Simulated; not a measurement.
`BC[SiH2]SC` + `[OH][In]([F])[SH]` → `C[O][In]([F])[SH]` + `BC[SiH2]S`  (substitution at a C–S bond)

Program: an electronic-structure code. Geometries: PBE0-D4/def2-TZVP. ΔE: electronic, gas phase. CBS: MP2 limit from def2 TZ/QZ plus the TZ coupled-cluster correction, frozen cores. Elements past krypton have def2 core potentials. For In outer-core shells are correlated without core-valence functions, which leaves a few kJ/mol of doubt a bond. One conformer a species, not always the lowest. Close contacts that the SMILES don't draw, and that count in the energies: S···B 2.10 Å in `BC[SiH2]SC`.

```
            species  CCSD(T)/CBS(def2) energy (Eh)
       `BC[SiH2]SC`                     -793.18704
`[OH][In]([F])[SH]`                     -763.84187
`C[O][In]([F])[SH]`                     -803.07834
        `BC[SiH2]S`                     -753.93032
```

Question: Work out ΔE.

Answer: ΔE = (-803.07834) + (-753.93032) − (-793.18704) − (-763.84187) = 0.02025 Eh = +53.2 kJ/mol.

Largest T1 diagnostic among the species: 0.016.

From PBE to PBE0 (25 % exact exchange), in def2-TZVPP and without D4, ΔE moves by −4.0 kJ/mol. The D4 term adds +12.1 kJ/mol with B3LYP and +6.1 kJ/mol with PBE0; it sums over pairs of atoms, weighted by their polarisabilities, and B3LYP, whose exchange is more repulsive, gets the larger term. In def2-TZVPP, CCSD(T) changes the Hartree–Fock value by +60.9 kJ/mol (the triples alone add +9.4 kJ/mol) and MP2 changes it by +75.6 kJ/mol.

B3LYP here is the variant with VWN-RPA as its local correlation; programs differ in this.

Wall-clock times of runs on species here (6 to 14 atoms): PBE0-D4/def2-TZVPP single point (4 runs), 2.5 to 4.7 s each on 2 to 4 threads; CCSD(T)/def2-TZVPP single point (4 runs), 5.5 s to 8.1 min each on 2 to 4 threads, plus one NVIDIA H100 GPU for one of the runs. They ran on various AMD EPYC, Arm Neoverse and Intel Xeon processors. The hosts and some GPUs were shared, and the program was a development build.
